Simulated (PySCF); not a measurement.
neopentane (C$_{5}$H$_{12}$), singlet, geometry from GFN2-xTB.

Here is a job for PySCF.
```python
from pyscf import gto, scf, dft
import numpy

mol = gto.M(
    atom='''
C    -0.34215524   -0.44093178    1.42464201
C     0.00000000   -0.00000000    0.00000000
C     0.14029710    1.52302017   -0.04268716
C    -1.11651382   -0.43618167   -0.95091448
C     1.31837196   -0.64590671   -0.43104038
H    -1.27791688    0.00855262    1.74994028
H    -0.44624317   -1.52262297    1.47577845
H     0.44101505   -0.13950486    2.11695060
H     0.38391316    1.85675159   -1.04905668
H    -0.78835260    2.00145569    0.26098084
H     0.93057933    1.85339821    0.62799115
H    -2.06369048    0.01337275   -0.66063489
H    -1.23201677   -1.51780284   -0.93479673
H    -0.89142473   -0.13133135   -1.97067241
H     1.23876228   -1.73061949   -0.40725903
H     2.12602050   -0.34750138    0.23391312
H     1.57935432   -0.34414799   -1.44313471
''',
    basis='6-311++g**',
    verbose=4,
)
print('smallest overlap eigenvalue', numpy.linalg.eigvalsh(mol.intor('int1e_ovlp'))[0])

mf = dft.RKS(mol)
mf.xc = 'b3lyp'
mf = mf.density_fit(auxbasis='def2-universal-jkfit')
mf.kernel()
```

**Question.** Estimate the Mulliken (on the basis functions themselves) charges in atom order that DF-B3LYP/6-311++G** (PySCF) returns for this input.

**Answer.** C1 -0.46, C2 0.24, C3 -0.46, C4 -0.46, C5 -0.46, H6 0.13, H7 0.13, H8 0.13, H9 0.13, H10 0.13, H11 0.13, H12 0.13, H13 0.13, H14 0.13, H15 0.13, H16 0.13, H17 0.13

**Question.** Estimate the dipole moment that DF-B3LYP/6-311++G** returns for this input.

**Answer.** 0.00 D

**Question.** Predict the HOMO energy from DF-B3LYP/6-311++G**.

**Answer.** -8.78 eV

**Question.** Estimate the nuclear repulsion energy that DF-B3LYP/6-311++G** returns for this input.

**Answer.** 199.2709 Eh

**Question.** Predict the HOMO-LUMO gap from DF-B3LYP/6-311++G**.

**Answer.** 8.48 eV
